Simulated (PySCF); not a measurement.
H$_{2}$Se, charge +1, quartet, geometry from GFN2-xTB of the parent state (a state made from the parent by changing its charge; the spin is typed, not shown lowest).

Input for PySCF:
```python
from pyscf import gto, scf

mol = gto.Mole()
mol.atom = '''
    Se   -0.002122    0.055731   -0.001401
    H    -0.991565   -0.986707    0.017580
    H     1.063712   -0.908138    0.030069
'''
mol.basis = '6-311g**'
mol.charge = 1
mol.spin = 3
mol.verbose = 3
mol.build()

mf = scf.UHF(mol)
mf.kernel()
```

### Question
What does this run give for the total energy, nuclear repulsion energy?

### Answer

The total energy is -2400.365253 Ha and the nuclear repulsion energy is 25.2919 Eh.

These values belong to the state on which the SCF converged, which isn't shown to be the lowest.
